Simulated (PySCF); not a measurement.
Constitutional and geometric isomers with formula C3H8Si. All species are isolated molecules in the gas phase. One relaxed conformer stands for each flexible species; it need not be the lowest. Strings in code marks are SMILES.

The numbers are results of PBE0-D3(BJ)/def2-TZVP run with PySCF, not measurements. All candidates: neutral, multiplicity 1. Excitations are Tamm–Dancoff values on a coarser integration grid. The basis has no diffuse functions, so Rydberg states are missing or too high.

```yaml
T1 excitation (TDA): 2.64 eV
dipole_moment: 1.29 D
LUMO: -0.48 eV
```

Q: Identify which member has these values.
A. `C/C=[SiH]\C`
B. `C/C=C\[SiH3]`
C. `C/C=C/[SiH3]`
D. `C=[Si](C)C`

A: A, `C/C=[SiH]\C`. The others give `C=[Si](C)C`: 3.06 eV, 2.07 D, -0.10 eV; `C/C=C\[SiH3]`: 4.08 eV, 1.27 D, -0.41 eV; `C/C=C/[SiH3]`: 4.22 eV, 1.40 D, -0.18 eV
